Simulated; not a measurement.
Q: Successive ionisation energies (eV) of one element, from differences of total energies of ions in their ground configurations, starting at charge 69: 8675.2, 8829.0, 8983.1, 9137.4, 9291.3. Calculated with a radial shooting solver on a logarithmic mesh with Libxc functionals: Dirac Kohn-Sham, LDA (Slater exchange, Perdew-Wang correlation), spin-unpolarised, spherical densities, point nucleus; open shells are shared between the two j in proportion to 2j + 1. Which element is it?

A: Radon (Z = 86). The first species listed is Rn69+ in [Ne] 3s2 3p5, the last Rn73+ in [Ne] 3s2 3p1.

Time and hardware: 6 timed runs behind this took 0.08 to 4.3 s of wall time each (median 0.11 s), on one thread (processor not recorded).
